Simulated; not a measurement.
Reactions of `[F][Zn][BH][SiH3]`.

Gas-phase electronic energies from the program, PBE0-D4/def2-TZVP geometries. CBS: MP2 limit from def2 TZ/QZ plus the TZ coupled-cluster correction, frozen cores. Elements past krypton have def2 core potentials. For Sc, Te outer-core shells are correlated without core-valence functions, which leaves a few kJ/mol of doubt a bond. Scalar relativity is left out up to krypton. Each species was taken in one conformer, which may not be the lowest.

```csv
reaction,CCSD(T)/CBS(def2) (kcal/mol)
`[F][Zn][BH][SiH3]` + `OC(F)[SiH3]` → `FC([SiH3])O[SiH3]` + `[BH2][Zn][F]`,-21.4
`[F][Zn][BH][SiH3]` + `COB(O)O` → `OB(O)[O][Zn][F]` + `CB[SiH3]`,-30.4
`[F][Zn][BH][SiH3]` + `OCS` → `[SiH3]OCS` + `[BH2][Zn][F]`,-22.8
`[F][Zn][BH][SiH3]` + `BSC=O` → `[BH2][Zn][F]` + `O=CSB[SiH3]`,?
`[F][Zn][BH][SiH3]` + `C[SiH2][TeH]` → `C[SiH2][Te][SiH3]` + `[BH2][Zn][F]`,?
`[F][Zn][BH][SiH3]` + `[OH][Sc]([F])[F]` → `[F][Sc]([F])[O][SiH3]` + `[BH2][Zn][F]`,-28.5
```

Task: Fill in the missing values. (An estimate is asked.)

Result: The calculation gave: `[F][Zn][BH][SiH3]` + `BSC=O` → `[BH2][Zn][F]` + `O=CSB[SiH3]`: +2.3 kcal/mol; `[F][Zn][BH][SiH3]` + `C[SiH2][TeH]` → `C[SiH2][Te][SiH3]` + `[BH2][Zn][F]`: -17.7 kcal/mol.

Largest T1 diagnostic: 0.018, for `BSC=O`.

Wall times of runs on species here (5 to 12 atoms): PBE0-D4/def2-TZVP relaxation (15 runs), 10 to 82 s each; PBE0-D4/def2-TZVP vibrational analysis (13 runs), 35 s to 2.9 min each. They ran on 2 to 4 threads of various AMD EPYC, Arm Neoverse and Intel Xeon processors (where recorded). Some hosts were shared with other jobs. The program was a development build.
